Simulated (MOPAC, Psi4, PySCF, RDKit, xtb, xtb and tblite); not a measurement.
Two geometries of SMILES CC(C)/C=C\B(O)O, relaxed at GFN2-xTB with one dihedral held; other torsions can differ between them too.

Structure A

```
19

C     -1.4185     0.5202     1.6392
C     -0.9816     0.3208     0.1852
C     -2.1982     0.0449    -0.6935
C      0.0733    -0.7501     0.1150
C      0.3237    -1.5897    -0.8817
B     -0.3733    -1.7600    -2.2894
O      0.0167    -0.9825    -3.3224
O     -1.2939    -2.7358    -2.5510
H     -2.1445     1.3271     1.7119
H     -1.8769    -0.3891     2.0233
H     -0.5672     0.7693     2.2689
H     -0.5157     1.2543    -0.1594
H     -2.9262     0.8467    -0.5857
H     -2.6706    -0.8914    -0.4038
H     -1.9113    -0.0180    -1.7381
H      0.6987    -0.7878     1.0012
H      1.1510    -2.2781    -0.7309
H     -0.4117    -1.2026    -4.1513
H     -1.5549    -3.2794    -1.8106
```

Structure B

```
19

C     -1.3579     0.4510     1.6837
C     -1.0041     0.2947     0.1998
C     -2.2592     0.0047    -0.6197
C      0.0717    -0.7490     0.0424
C     -0.0908    -2.0539    -0.1392
B     -1.4187    -2.9044    -0.2315
O     -1.7848    -3.4280    -1.4189
O     -2.1820    -3.2167     0.8605
H     -2.0516     1.2775     1.8222
H     -1.8261    -0.4573     2.0566
H     -0.4647     0.6467     2.2734
H     -0.5860     1.2475    -0.1465
H     -2.9389     0.8536    -0.5737
H     -2.7787    -0.8697    -0.2397
H     -1.9975    -0.1793    -1.6585
H      1.0774    -0.3476     0.1130
H      0.8143    -2.6454    -0.2349
H     -2.5752    -3.9682    -1.3759
H     -1.8884    -2.8527     1.6934
```

Which is lower in energy at the level Psi4 1.11 with PBE0-D3(BJ)/def2-SVP // GFN2-xTB, and by how much?

B is lower, by 1.79 kJ/mol (dihedral C1–C2–C4–C5: 150° in A, 90° in B).

E(B) − E(A) in kJ/mol at the other levels, on the same two geometries: GFN2-xTB (xtb and tblite) -1.66; PBE0/def2-SVP // GFN2-xTB (Psi4) -0.42; PBE/def2-SVP // GFN2-xTB (Psi4) -0.62; PBE-D3(BJ)/def2-SVP // GFN2-xTB (Psi4) -2.03; UFF // GFN2-xTB (RDKit) -20.07; PM7, restricted, heats of formation // GFN2-xTB (MOPAC) -2.08; AM1, restricted, heats of formation // GFN2-xTB (MOPAC) 0.91; GFN1-xTB // GFN2-xTB (xtb) -3.59; restricted B3LYP/6-31G*, spherical d, density fitting // GFN2-xTB (PySCF) -0.97; restricted MP2 (frozen core)/6-31G*, spherical d // GFN2-xTB (PySCF) -2.76.
